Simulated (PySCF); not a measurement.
## Electron correlation in Ac²⁺ (actinium, charge +2)

[Rn] 7p1, 2P determinant (an excited configuration). All numbers are calculated (PySCF 2.14, scalar relativity by spin-free X2C-1e, in cc-pVDZ-X2C (9s8p6d4f1g, 100 functions)). Frozen: [Xe] 4f14 5d10; 9 electrons correlated.

MP2 pair energies summed by pair of shells (mhartree):

```csv
pair,energy,share (%)
6p-6p,-99.95,68.8
6s-6p,-26.68,18.4
6p-7p,-13.29,9.2
6s-6s,-4.67,3.2
6s-7p,-0.61,0.4
```

Total MP2 correlation energy: -145.20 mhartree.

Same-spin part -35.87 and opposite-spin part -109.33 mhartree; SCS-MP2 scales them by 1/3 and 6/5 to -143.15 mhartree.
